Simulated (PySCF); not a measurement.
Isomers of C3H10SSi2, mass 134.004 u with the commonest isotopes. Method used: PySCF, PBE0-D3(BJ)/def2-SVP geometry optimisation, gas phase. One conformer each, none proved a minimum here; rigid rotors.

**Question.** Order these by rotational constant B, smallest first.
A. `[CH3:1][S:2][SiH2:3]/[CH:4]=[CH:5]\[SiH3:6]` with C1–S2–Si3–C4 -61°, S2–Si3–C4–C5 107°
B. `[SiH3:1][S:2][SiH2:3][CH:4]1[CH2:5][CH2:6]1` with Si1–S2–Si3–C4 -176°, S2–Si3–C4–C5 145°
C. `[SiH3:1][S:2][C@H:3]1[CH2:4][CH2:5][SiH2:6]1` with Si1–S2–C3–C4 -79°, S2–C3–C4–C5 159°, C3–C4–C5–Si6 -25°, C4–C5–Si6–C3 20°, S2–C3–Si6–C5 -146°
D. `[CH2:1]=[C:2]([CH3:3])[SiH2:4][S:5][SiH3:6]` with C1–C2–Si4–S5 122°, C2–Si4–S5–Si6 158°
E. `[CH2:1]=[CH:2][SiH2:3][S:4][SiH2:5][CH3:6]` with C1–C2–Si3–S4 -117°, C2–Si3–S4–Si5 -170°, Si3–S4–Si5–C6 -174°
F. `[CH2:1]=[CH:2][CH2:3][SiH2:4][S:5][SiH3:6]` with C1–C2–C3–Si4 -101°, C2–C3–Si4–S5 -174°, C3–Si4–S5–Si6 -177°

**Answer.** F (667.2 MHz), E (711.4 MHz), B (732.0 MHz), D (840.7 MHz), A (955.5 MHz), C (1158 MHz).

**Question.** Order these by dipole moment, smallest first.
A. `[CH3:1][S:2][SiH2:3]/[CH:4]=[CH:5]\[SiH3:6]` with C1–S2–Si3–C4 -61°, S2–Si3–C4–C5 107°
B. `[CH2:1]=[CH:2][CH2:3][SiH2:4][S:5][SiH3:6]` with C1–C2–C3–Si4 -101°, C2–C3–Si4–S5 -174°, C3–Si4–S5–Si6 -177°
C. `[CH2:1]=[C:2]([CH3:3])[SiH2:4][S:5][SiH3:6]` with C1–C2–Si4–S5 122°, C2–Si4–S5–Si6 158°
D. `[SiH3:1][S:2][C@H:3]1[CH2:4][CH2:5][SiH2:6]1` with Si1–S2–C3–C4 -79°, S2–C3–C4–C5 159°, C3–C4–C5–Si6 -25°, C4–C5–Si6–C3 20°, S2–C3–Si6–C5 -146°
E. `[CH2:1]=[CH:2][SiH2:3][S:4][SiH2:5][CH3:6]` with C1–C2–Si3–S4 -117°, C2–Si3–S4–Si5 -170°, Si3–S4–Si5–C6 -174°

**Answer.** E (0.34 D), B (0.88 D), C (1.16 D), A (1.47 D), D (1.80 D).

**Question.** Order these by radius of gyration √(Σ m r²/M), smallest first.
A. `[CH2:1]=[C:2]([CH3:3])[SiH2:4][S:5][SiH3:6]` with C1–C2–Si4–S5 122°, C2–Si4–S5–Si6 158°
B. `[SiH3:1][S:2][C@H:3]1[CH2:4][CH2:5][SiH2:6]1` with Si1–S2–C3–C4 -79°, S2–C3–C4–C5 159°, C3–C4–C5–Si6 -25°, C4–C5–Si6–C3 20°, S2–C3–Si6–C5 -146°
C. `[CH2:1]=[CH:2][CH2:3][SiH2:4][S:5][SiH3:6]` with C1–C2–C3–Si4 -101°, C2–C3–Si4–S5 -174°, C3–Si4–S5–Si6 -177°
D. `[SiH3:1][S:2][SiH2:3][CH:4]1[CH2:5][CH2:6]1` with Si1–S2–Si3–C4 -176°, S2–Si3–C4–C5 145°
E. `[CH3:1][S:2][SiH2:3]/[CH:4]=[CH:5]\[SiH3:6]` with C1–S2–Si3–C4 -61°, S2–Si3–C4–C5 107°
F. `[CH2:1]=[CH:2][SiH2:3][S:4][SiH2:5][CH3:6]` with C1–C2–Si3–S4 -117°, C2–Si3–S4–Si5 -170°, Si3–S4–Si5–C6 -174°

**Answer.** B (2.014 Å), E (2.202 Å), A (2.248 Å), D (2.358 Å), F (2.395 Å), C (2.473 Å).

```json
{"SMILES": "C=C(C)[SiH2]S[SiH3]", "point group": "C1", "Ia (u·Å²)": "115.26", "Ib (u·Å²)": "601.14", "Ic (u·Å²)": "638.30", "κ": "-0.97", "μa (D)": "0.77", "μb (D)": "0.32", "μc (D)": "0.80"}
{"SMILES": "CS[SiH2]/C=C\\[SiH3]", "point group": "C1", "Ia (u·Å²)": "170.44", "Ib (u·Å²)": "528.90", "Ic (u·Å²)": "600.29", "κ": "-0.89", "μa (D)": "1.13", "μb (D)": "0.50", "μc (D)": "0.79"}
{"SMILES": "C=C[SiH2]S[SiH2]C", "point group": "C1", "Ia (u·Å²)": "75.21", "Ib (u·Å²)": "710.45", "Ic (u·Å²)": "752.14", "κ": "-0.99", "μa (D)": "0.00", "μb (D)": "0.32", "μc (D)": "0.11"}
{"SMILES": "[SiH3]S[SiH2]C1CC1", "point group": "near Cs", "Ia (u·Å²)": "80.61", "Ib (u·Å²)": "690.40", "Ic (u·Å²)": "719.46", "κ": "-0.99", "μa (D)": "1.08", "μb (D)": "0.68", "μc (D)": "0.03"}
{"SMILES": "C=CC[SiH2]S[SiH3]", "point group": "C1", "Ia (u·Å²)": "80.82", "Ib (u·Å²)": "757.45", "Ic (u·Å²)": "801.19", "κ": "-0.99", "μa (D)": "0.59", "μb (D)": "0.63", "μc (D)": "0.16"}
{"SMILES": "CS[SiH2]/C=C/[SiH3]", "point group": "C1", "Ia (u·Å²)": "137.36", "Ib (u·Å²)": "703.06", "Ic (u·Å²)": "788.52", "κ": "-0.95", "μa (D)": "0.99", "μb (D)": "0.74", "μc (D)": "0.74"}
{"SMILES": "[SiH3]S[C@H]1CC[SiH2]1", "point group": "C1", "Ia (u·Å²)": "161.17", "Ib (u·Å²)": "436.35", "Ic (u·Å²)": "489.83", "κ": "-0.88", "μa (D)": "1.68", "μb (D)": "0.51", "μc (D)": "0.40"}
```

Timing: 7 timed runs behind this (PBE0-D3(BJ)/def2-SVP geometry optimisation; inputs of 16 atoms) took 33 s to 2.5 min of wall time each (median 86 s), on one thread of Arm Neoverse V1 (where recorded). Some hosts were shared with other jobs.
